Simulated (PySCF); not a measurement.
Isomers of C6H11NOSi, mass 141.061 u with the commonest isotopes. Method: PBE0/pcSseg-1 in PySCF (dipole) on a GFN2-xTB geometry, gas phase. One conformer each, none proved a minimum here; rigid rotors.

Question: Order these by rotational constant C, smallest first.
A. `[CH3:1][C@@H:2]([SiH3:3])[C@@:4]([CH3:5])([C:6]#[N:7])[CH:8]=[O:9]` with C1–C2–C4–C5 -68°, C2–C4–C8–O9 -6°
B. `[CH:1]#[C:2][C@@H:3]([CH3:4])[N:5]([CH3:6])[C:7](=[O:8])[SiH3:9]` with C2–C3–N5–C6 -60°, C3–N5–C7–O8 -2°
C. `[CH3:1][C@@H:2]([OH:3])[C@H:4]1[SiH2:5][CH2:6][C@H:7]1[C:8]#[N:9]` with C1–C2–O3–H -64°, C1–C2–C4–Si5 66°, C2–C4–Si5–C6 131°, C4–Si5–C6–C7 -10°, Si5–C6–C7–C8 -106°, C2–C4–C7–C6 -138°
D. `[CH2:1]=[CH:2][CH2:3][C:4](=[O:5])[C:6](=[CH2:7])[SiH2:8][NH2:9]` with C1–C2–C3–C4 -129°, C2–C3–C4–O5 -103°, C3–C4–C6–C7 -9°, C4–C6–Si8–N9 -172°, C6–Si8–N9–H 170° and -55°
E. `[CH3:1]/[CH:2]=[C:3](\[C:4]#[N:5])[O:6][SiH2:7][CH2:8][CH3:9]` with C2–C3–O6–Si7 2°, C3–O6–Si7–C8 178°, O6–Si7–C8–C9 -177°
F. `[CH:1]1=[CH:2][Si@H:3]([NH:4][CH:5]2[CH2:6][CH2:7]2)[O:8][CH2:9]1` with C2–Si3–N4–C5 91°, Si3–N4–C5–C6 105°

Answer: E (515.9 MHz), D (623.4 MHz), F (649.9 MHz), B (754.3 MHz), C (857.9 MHz), A (916.5 MHz).

Question: Order these by rotational constant B, smallest first.
A. `[CH2:1]=[N:2][C@@H:3]1[CH2:4][SiH2:5][C:6](=[CH2:7])[CH2:8][O:9]1` with C1–N2–C3–C4 116°, N2–C3–C4–Si5 179°, C3–C4–Si5–C6 34°, C4–Si5–C6–C7 150°, Si5–C6–C8–O9 46°
B. `[CH3:1][C@@H:2]([OH:3])[C@H:4]1[SiH2:5][CH2:6][C@H:7]1[C:8]#[N:9]` with C1–C2–O3–H -64°, C1–C2–C4–Si5 66°, C2–C4–Si5–C6 131°, C4–Si5–C6–C7 -10°, Si5–C6–C7–C8 -106°, C2–C4–C7–C6 -138°
C. `[CH3:1]/[CH:2]=[C:3](\[C:4]#[N:5])[O:6][SiH2:7][CH2:8][CH3:9]` with C2–C3–O6–Si7 2°, C3–O6–Si7–C8 178°, O6–Si7–C8–C9 -177°
D. `[CH3:1][C@@H:2]([SiH3:3])[C@@:4]([CH3:5])([C:6]#[N:7])[CH:8]=[O:9]` with C1–C2–C4–C5 -68°, C2–C4–C8–O9 -6°
E. `[CH:1]1=[CH:2][Si@H:3]([NH:4][CH:5]2[CH2:6][CH2:7]2)[O:8][CH2:9]1` with C2–Si3–N4–C5 91°, Si3–N4–C5–C6 105°
F. `[CH:1]#[C:2][C@@H:3]([CH3:4])[N:5]([CH3:6])[C:7](=[O:8])[SiH3:9]` with C2–C3–N5–C6 -60°, C3–N5–C7–O8 -2°
G. `[CH2:1]=[CH:2][CH2:3][C:4](=[O:5])[C:6](=[CH2:7])[SiH2:8][NH2:9]` with C1–C2–C3–C4 -129°, C2–C3–C4–O5 -103°, C3–C4–C6–C7 -9°, C4–C6–Si8–N9 -172°, C6–Si8–N9–H 170° and -55°

Answer: C (613.9 MHz), E (686.8 MHz), G (748.9 MHz), F (789.5 MHz), A (971.5 MHz), D (1160 MHz), B (1344 MHz).

Question: Order these by rotational constant A, largest first.
A. `[CH:1]1=[CH:2][Si@H:3]([NH:4][CH:5]2[CH2:6][CH2:7]2)[O:8][CH2:9]1` with C2–Si3–N4–C5 91°, Si3–N4–C5–C6 105°
B. `[CH:1]#[C:2][C@@H:3]([CH3:4])[N:5]([CH3:6])[C:7](=[O:8])[SiH3:9]` with C2–C3–N5–C6 -60°, C3–N5–C7–O8 -2°
C. `[CH3:1][C@@H:2]([SiH3:3])[C@@:4]([CH3:5])([C:6]#[N:7])[CH:8]=[O:9]` with C1–C2–C4–C5 -68°, C2–C4–C8–O9 -6°
D. `[CH3:1]/[CH:2]=[C:3](\[C:4]#[N:5])[O:6][SiH2:7][CH2:8][CH3:9]` with C2–C3–O6–Si7 2°, C3–O6–Si7–C8 178°, O6–Si7–C8–C9 -177°
E. `[CH2:1]=[N:2][C@@H:3]1[CH2:4][SiH2:5][C:6](=[CH2:7])[CH2:8][O:9]1` with C1–N2–C3–C4 116°, N2–C3–C4–Si5 179°, C3–C4–Si5–C6 34°, C4–Si5–C6–C7 150°, Si5–C6–C8–O9 46°
F. `[CH3:1][C@@H:2]([OH:3])[C@H:4]1[SiH2:5][CH2:6][C@H:7]1[C:8]#[N:9]` with C1–C2–O3–H -64°, C1–C2–C4–Si5 66°, C2–C4–Si5–C6 131°, C4–Si5–C6–C7 -10°, Si5–C6–C7–C8 -106°, C2–C4–C7–C6 -138°
G. `[CH2:1]=[CH:2][CH2:3][C:4](=[O:5])[C:6](=[CH2:7])[SiH2:8][NH2:9]` with C1–C2–C3–C4 -129°, C2–C3–C4–O5 -103°, C3–C4–C6–C7 -9°, C4–C6–Si8–N9 -172°, C6–Si8–N9–H 170° and -55°

Answer: A (4259 MHz), D (2943 MHz), G (2790 MHz), E (2704 MHz), B (2431 MHz), C (1785 MHz), F (1603 MHz).

| SMILES | point group | Ia (u·Å²) | Ib (u·Å²) | Ic (u·Å²) | κ | μa (D) | μb (D) | μc (D) |
| --- | --- | --- | --- | --- | --- | --- | --- | --- |
| C[C@@H]([SiH3])[C@@](C)(C#N)C=O | C1 | 283.15 | 435.70 | 551.44 | -0.44 | 1.93 | 0.58 | 2.52 |
| C#C[C@@H](C)N(C)C(=O)[SiH3] | C1 | 207.88 | 640.11 | 670.03 | -0.96 | 1.01 | 2.69 | 2.06 |
| C[C@@H](O)[C@H]1[SiH2]C[C@H]1C#N | C1 | 315.27 | 375.95 | 589.12 | 0.31 | 0.49 | 3.67 | 0.88 |
| C=CCC(=O)C(=C)[SiH2]N | C1 | 181.13 | 674.85 | 810.68 | -0.88 | 0.46 | 3.12 | 0.12 |
| C/C=C(\C#N)O[SiH2]CC | near Cs | 171.75 | 823.22 | 979.59 | -0.92 | 2.27 | 3.63 | 0.00 |
| C=N[C@@H]1C[SiH2]C(=C)CO1 | C1 | 186.88 | 520.22 | 662.70 | -0.78 | 1.02 | 0.72 | 0.14 |
| C1=C[Si@H](NC2CC2)OC1 | C1 | 118.67 | 735.85 | 777.62 | -0.98 | 0.09 | 0.70 | 0.24 |

Time and hardware: 7 timed runs behind this (PBE0/pcSseg-1 NMR shielding; inputs of 20 atoms) needed 74 s to 1.7 min of wall time each (median 85 s), on one thread of Arm Neoverse N1. The hosts were shared, so the times are rough.
